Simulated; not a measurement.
All-electron atom: Ra2+ in [Hg] 6p5 7f1 (not the ground configuration). Method: non-relativistic Kohn-Sham, PBE, spin-unpolarised, spherical densities, point nucleus; relativity is left out, which matters for an element this heavy; computed with a radial shooting solver on a logarithmic mesh with Libxc functionals.

Unscreened Slater integrals over Kohn-Sham orbitals (hartree).

integral,value
"F0(7f,7f)",0.085409
"F2(7f,7f)",0.044194
"F4(7f,7f)",0.030899
"F6(7f,7f)",0.023878
"F0(7f,6p)",0.12078
"F2(7f,6p)",0.018561
"G2(7f,6p)",0.0035361
"G4(7f,6p)",0.0031260
"F0(7f,6s)",0.12182
"G3(7f,6s)",0.0024919
"F0(7f,5d)",0.12732
"F2(7f,5d)",0.012325
"F4(7f,5d)",0.0062805
"G1(7f,5d)",0.010527
"G3(7f,5d)",0.0067834
"G5(7f,5d)",0.0049245
"F0(6p,6p)",0.43758
"F2(6p,6p)",0.24160
"F0(6p,6s)",0.46042
"G1(6p,6s)",0.31646
"F0(6p,5d)",0.53429
"F2(6p,5d)",0.17212
"G1(6p,5d)",0.048163
"G3(6p,5d)",0.047068
"F0(6s,6s)",0.48874
"F0(6s,5d)",0.58639
"G2(6s,5d)",0.070825
"F0(5d,5d)",0.91504
"F2(5d,5d)",0.48647
"F4(5d,5d)",0.33061

Derived for the open shells (J is the average intra-shell exchange parameter used in DFT+U). 6p: J = F2/5 = 0.04832 hartree. 7f: F4/F2 = 0.699, F6/F2 = 0.540, J = (286 F2 + 195 F4 + 250 F6)/6435 = 0.003828 hartree.

Timing: the run behind this took 0.15 s (wall time) on one thread (processor not recorded).
